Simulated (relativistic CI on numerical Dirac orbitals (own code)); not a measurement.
# Calculated levels, U4+

Calculated at this level of theory: Dirac-Coulomb-Breit CI, KLI orbitals optimised for each configuration, QED by a radiative potential, valence Slater integrals scaled by 0.85, P86 correlation energy added to each configuration (own radial code, finite nucleus).

Configuration list (outside the closed core [Xe] 4f14 5d10 6s2): 5f2 6p6, 5f 6p6 6d, 5f 6p6 7s, 5f2 6p5 6d, 5f 6p6 7p, 5f 6p6 5g, 5f3 6p5, 5f 6p6 7d, 5f 6p6 8s, 5f 6p6 6f, 5f2 6p5 6f, 6p6 6d 6f, 6p6 6d 7p, 5f 6p6 8p, 5f2 6p5 7s, 5f 6p6 7f, 5f 6p6 8d, 5f 6p6 9s, 6p6 7s 7p, 5f 6p6 9p, 6p6 5g 7p, 5f2 6p5 7p, 6p6 6d2, 6p5 6d3, 6p6 6d 7s, 6p5 6d2 7s, 6p6 7s2, 6p5 6d 7s2, 6p6 6f2, 6p5 6d 6f2, 6p6 5g 6d, 6p5 5g 6d2, 6p6 5g2, 6p5 5g2 6d. Double excitations out of closed p, d and f shells are left out; levels of such configurations are missing from the list, as are those of other unlisted configurations, and high levels can miss mixing partners. These lack a partner that the ground configuration has and come out too high: 5f2 6p5 6f, 5f2 6p5 7s, 5f2 6p5 7p.

The lowest level is 5f2 6p6 3H_4, with 89 % of that term; Hund's rules for 5f2 6p6 give 3H with J = 4, in agreement.

| No. | Configuration | Term | J | E (cm⁻¹) | % | Next component (%) | Landé g |
| --- | --- | --- | --- | --- | --- | --- | --- |
| 1 | 5f2 6p6 | 3H | 4 | 0.0 | 89 | 9 1G | 0.821 |
| 2 | 5f2 6p6 | 3F | 2 | 4315.5 | 87 | 11 1D | 0.707 |
| 3 | 5f2 6p6 | 3H | 5 | 5652.3 | 99 | 1 5f3 6p5 3H | 1.033 |
| 4 | 5f2 6p6 | 3F | 3 | 8633.1 | 99 | 1 5f3 6p5 3F | 1.083 |
| 5 | 5f2 6p6 | 3F | 4 | 8949.0 | 48 | 43 1G | 1.105 |
| 6 | 5f2 6p6 | 3H | 6 | 10719.8 | 95 | 4 1I | 1.160 |
| 7 | 5f2 6p6 | 3F | 4 | 15652.6 | 50 | 46 1G | 1.122 |
| 8 | 5f2 6p6 | 1D | 2 | 16722.2 | 57 | 31 3P | 1.124 |
| 9 | 5f2 6p6 | 3P | 0 | 17864.8 | 92 | 5 1S |  |
| 10 | 5f2 6p6 | 3P | 1 | 20190.3 | 97 | 2 5f3 6p5 3P | 1.500 |
| 11 | 5f2 6p6 | 1I | 6 | 22277.4 | 95 | 4 3H | 1.006 |
| 12 | 5f2 6p6 | 3P | 2 | 24517.9 | 66 | 30 1D | 1.334 |
| 13 | 5f2 6p6 | 1S | 0 | 45315.4 | 92 | 5 3P |  |
| 14 | 5f 6p6 6d | 3H° | 4 | 54829.4 | 63 | 32 1G° | 0.879 |
| 15 | 5f 6p6 6d | 3F° | 2 | 55070.7 | 66 | 28 1D° | 0.782 |
| 16 | 5f 6p6 6d | 3G° | 3 | 58103.0 | 78 | 11 1F° | 0.808 |
| 17 | 5f 6p6 6d | 1G° | 4 | 60407.7 | 46 | 33 3H° | 0.981 |
| 18 | 5f 6p6 6d | 3F° | 3 | 61509.1 | 89 | 8 3G° | 1.056 |
| 19 | 5f 6p6 6d | 3H° | 5 | 62744.1 | 97 | 2 5f2 6p5 6d 3H° | 1.033 |
| 20 | 5f 6p6 6d | 3D° | 1 | 63584.9 | 79 | 10 1P° | 0.633 |
| 21 | 5f 6p6 6d | 1D° | 2 | 64056.3 | 47 | 30 3F° | 0.962 |
| 22 | 5f 6p6 6d | 3G° | 4 | 64113.0 | 91 | 5 3F° | 1.057 |
| 23 | 5f 6p6 6d | 3D° | 3 | 67646.3 | 57 | 33 1F° | 1.174 |
| 24 | 5f 6p6 6d | 3F° | 4 | 67804.5 | 71 | 20 1G° | 1.182 |
| 25 | 5f 6p6 6d | 3D° | 2 | 67842.7 | 78 | 13 3P° | 1.199 |
| 26 | 5f 6p6 6d | 3G° | 5 | 69168.6 | 88 | 9 1H° | 1.181 |
| 27 | 5f 6p6 6d | 3P° | 1 | 69558.6 | 78 | 13 3D° | 1.337 |
| 28 | 5f 6p6 6d | 3H° | 6 | 69760.7 | 98 | 2 5f2 6p5 6d 3H° | 1.166 |
| 29 | 5f 6p6 6d | 3P° | 0 | 69933.4 | 97 | 3 5f2 6p5 6d 3P° |  |
| 30 | 5f 6p6 6d | 3P° | 2 | 73801.8 | 74 | 16 1D° | 1.388 |
| 31 | 5f 6p6 6d | 1F° | 3 | 75081.5 | 53 | 39 3D° | 1.127 |
| 32 | 5f 6p6 6d | 1H° | 5 | 78135.6 | 88 | 9 3G° | 1.018 |
| 33 | 5f 6p6 6d | 1P° | 1 | 83545.8 | 82 | 11 3P° | 1.027 |
| 34 | 5f 6p6 7s | 3F° | 2 | 93863.0 | 98 | 1 5f2 6p5 7s 3F° | 0.665 |
| 35 | 5f 6p6 7s | 3F° | 3 | 94491.2 | 66 | 32 1F° | 1.055 |
| 36 | 5f 6p6 7s | 3F° | 4 | 101095.9 | 98 | 1 5f2 6p5 7s 3F° | 1.250 |
| 37 | 5f 6p6 7s | 1F° | 3 | 102024.9 | 66 | 32 3F° | 1.027 |
| 38 | 5f3 6p5 | 5H | 3 | 124126.4 | 91 | 8 3G | 0.523 |
| 39 | 5f3 6p5 | 5H | 4 | 126291.2 | 72 | 17 5I | 0.855 |
| 40 | 5f3 6p5 | 5H | 5 | 129224.3 | 56 | 33 5I | 1.018 |
| 41 | 5f3 6p5 | 5I | 6 | 132081.5 | 37 | 26 5H | 1.051 |
| 42 | 5f3 6p5 | 5F | 1 | 132817.3 | 67 | 19 3D | 0.291 |
| 43 | 5f3 6p5 | 5F | 2 | 133890.6 | 69 | 13 5D | 1.058 |
| 44 | 5f3 6p5 | 3I | 5 | 133913.3 | 40 | 15 5K | 0.903 |
| 45 | 5f3 6p5 | 5K | 7 | 134367.9 | 56 | 23 5I | 1.091 |
| 46 | 5f3 6p5 | 5H | 6 | 134756.1 | 30 | 29 3K | 1.023 |
| 47 | 5f3 6p5 | 5F | 3 | 135150.5 | 62 | 15 5D | 1.243 |
| 48 | 5f3 6p5 | 3H | 4 | 135177.9 | 37 | 14 3G | 0.932 |
| 49 | 6p6 6d2 | 3F | 2 | 136422.4 | 72 | 10 5f 6p6 7p 3F | 0.731 |
| 50 | 5f3 6p5 | 5K | 8 | 136430.4 | 78 | 11 5I | 1.157 |
| 51 | 5f3 6p5 | 5F | 4 | 137459.6 | 56 | 11 5G | 1.225 |
| 52 | 5f3 6p5 | 5K | 9 | 138362.3 | 91 | 8 3L | 1.212 |
| 53 | 5f3 6p5 | 5H | 7 | 138408.4 | 46 | 17 3I | 1.189 |
| 54 | 5f3 6p5 | 5P | 3 | 138778.4 | 66 | 15 3D | 1.496 |
| 55 | 5f3 6p5 | 3K | 6 | 138851.4 | 25 | 23 3I | 1.048 |
| 56 | 5f3 6p5 | 5F | 5 | 139617.9 | 52 | 19 3G | 1.270 |
| 57 | 5f 6p6 7p | 3G | 3 | 139803.3 | 44 | 18 5f3 6p5 3G | 0.871 |
| 58 | 5f3 6p5 | 5P | 2 | 140188.5 | 47 | 27 3P | 1.570 |
| 59 | 5f3 6p5 | 5D | 0 | 140374.5 | 78 | 22 3P |  |
| 60 | 5f3 6p5 | 3G | 3 | 140576.8 | 33 | 20 5f 6p6 7p 3G | 0.914 |
| 61 | 5f3 6p5 | 5G | 3 | 140702.8 | 26 | 17 5F | 1.075 |
| 62 | 5f 6p6 7p | 3F | 2 | 141058.1 | 39 | 23 1D | 0.867 |
| 63 | 5f3 6p5 | 5G | 5 | 141365.5 | 30 | 23 3I | 1.103 |
| 64 | 5f3 6p5 | 5G | 4 | 141549.3 | 37 | 22 5F | 1.147 |
| 65 | 5f3 6p5 | 5P | 1 | 142022.4 | 56 | 27 5D | 1.993 |
| 66 | 5f3 6p5 | 5G | 6 | 142666.8 | 48 | 20 3H | 1.179 |
| 67 | 6p6 6d2 | 3F | 3 | 142969.0 | 85 | 5 5f 6p6 7p 3D | 1.084 |
| 68 | 5f3 6p5 | 3G | 4 | 143283.3 | 36 | 17 5I | 1.017 |
| 69 | 5f3 6p5 | 3K | 7 | 143881.9 | 37 | 27 3I | 1.106 |
| 70 | 5f3 6p5 | 5D | 1 | 143907.4 | 42 | 18 3P | 1.391 |

Energies count from the lowest computed level; ° marks odd parity.

The mean weight of the leading LS term, summed over parents, in these 70 levels is 66 %, and that of the leading jj configuration (from the same eigenvectors) 72 %.

At this charge configurations can still be misplaced by up to about 7 % of their energy. Levels and lines within the n = 5 or 6 shells can be off by up to 10 % or somewhat more, and those that change n by about 2 %, since core polarisation is missing. 39 of the 63 excited levels that our extract of the measured tables holds in this range could be paired (the sources list more); they are missed by 2654 cm⁻¹ on average and 6040 at most, and levels without a partner can miss by more. Some levels of the ground configuration have no partner and can miss by 10 % or more. Levels that differ in their count of f electrons can be misplaced by several ten thousand cm⁻¹, since the correlation energy of f electrons is missing or only estimated; rates across such gaps can be off by orders of magnitude.

Landé's interval rule says that E(J) − E(J−1) = AJ with one A. For the ground term the intervals give A = 1130.5, 844.6 cm⁻¹ for J = 5, 6; the multiplet is regular.

LS names give the leading component of a level, which can be under half, so a name can repeat, a term be missing and a line seem to break the LS rules.

The run behind this took 9 s of wall time on one thread of Intel Xeon Platinum 8375C (Ice Lake). The host was shared with other jobs, which can slow a run.
